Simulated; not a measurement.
Reactions of CH3ClFNOSi, SMILES `NC(=O)[SiH](F)Cl`.

Program: an electronic-structure code. Geometries: PBE0-D4/def2-TZVP. ΔE: electronic, gas phase. CCSD(T)/CBS is the MP2 limit (def2-TZVPP, def2-QZVPP) plus CCSD(T) − MP2 in def2-TZVPP, frozen cores. This one scheme is used for every species. DFT in def2-TZVPP. Elements past krypton have def2 core potentials. For Ge, I, Se outer-core shells are correlated without core-valence functions, which leaves a few kJ/mol of doubt a bond. Scalar relativity is left out up to krypton. One conformer a species, not always the lowest.

```
                                                                                 reaction  ωB97X-V (kJ/mol)
                              `NC(=O)[SiH](F)Cl` + silanol → `F[SiH](Cl)O[SiH3]` + `NC=O`              -149
                           `NC(=O)[SiH](F)Cl` + `F[SiH3]` → `NC(=O)[SiH2]F` + `F[SiH2]Cl`                -3
              `NC(=O)[SiH](F)Cl` + `[NH2][GeH2][Cl]` → `F[SiH](Cl)[GeH2][Cl]` + `NC(N)=O`                -9
                                    `NC(=O)[SiH](F)Cl` + `C#N` → `N#C[SiH](F)Cl` + `NC=O`               -41
                              `NC(=O)[SiH](F)Cl` + `C=CCF` → `FC[SiH](F)Cl` + `C=CC(N)=O`               -14
                          `NC(=O)[SiH](F)Cl` + `C[Se]CO` → `C[Se][SiH](F)Cl` + `NC(=O)CO`               -98
                            `NC(=O)[SiH](F)Cl` + `OC(O)I` → `F[SiH](Cl)I` + `NC(=O)C(O)O`              -141
              `NC(=O)[SiH](F)Cl` + `[F][GeH2][Cl]` → `F[SiH](F)Cl` + `N[C](=O)[GeH2][Cl]`               -88
                    `NC(=O)[SiH](F)Cl` + `O=CO[SiH3]` → `F[SiH](Cl)O[SiH3]` + `NC(=O)C=O`              -115
`NC(=O)[SiH](F)Cl` + `N#[C][GeH]([F])[Cl]` → `NC(=O)[SiH2]Cl` + `N#[C][Ge]([F])([F])[Cl]`                81
```

Q: Give the CCSD(T)/CBS values in the same order. (An estimate is asked.)

A: Computed: -151, -4, -2, -42, -13, -98, -137, -99, -125, 86 kJ/mol.

Largest T1 diagnostic: 0.016, for `NC(=O)C=O`.

Wall times of runs on species here (3 to 11 atoms): PBE0-D4/def2-TZVPP single point (29 runs), 0.3 to 7 s each on 2 to 4 threads; CCSD(T)/def2-QZVPP single point (4 runs), 3.6 to 14 s each on 2 threads, plus one NVIDIA H100 GPU for 2 of the runs; PBE0-D4/def2-TZVP relaxation (29 runs), 1.3 to 99 s each on 2 to 4 threads; PBE0-D4/def2-TZVP vibrational analysis (23 runs), 3.6 s to 5.1 min each on 2 to 4 threads. They ran on various AMD EPYC, Arm Neoverse and Intel Xeon processors (where recorded). Some hosts and some GPUs were shared with other jobs. The program was a development build.
